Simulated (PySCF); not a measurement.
# Removing the step error of a finite difference

System: C4H10AlCl (SMILES C[CH](C)[Al]([CH3])[Cl]), singlet, geometry from GFN2-xTB (such geometries of metal compounds can be far from the true shape), atoms displaced at random by about 0.03 Å a coordinate. Level: R2SCAN/STO-3G, gradient in PySCF. Sums are taken with unrounded values, so a last digit can differ.

Central differences of the energy along y of atom 11 gave a gradient component of 0.001554 Eh/bohr at step 0.05 and 0.001070 Eh/bohr at step 0.2 (atomic units).

Problem. Extrapolate to zero step.

Solution. The leading error of a symmetric difference goes as h², so A(h) = A0 + c h². Then c = (0.001070 - (0.001554))/(0.2² - 0.05²) = -0.0129 (atomic units) and A0 = 0.001554 - c × 0.05² = 0.001587 Eh/bohr. The analytic value from the same program and level (with grid response) is 0.001587 Eh/bohr: the smaller step missed it by -0.000033, the extrapolation by -0.000001.
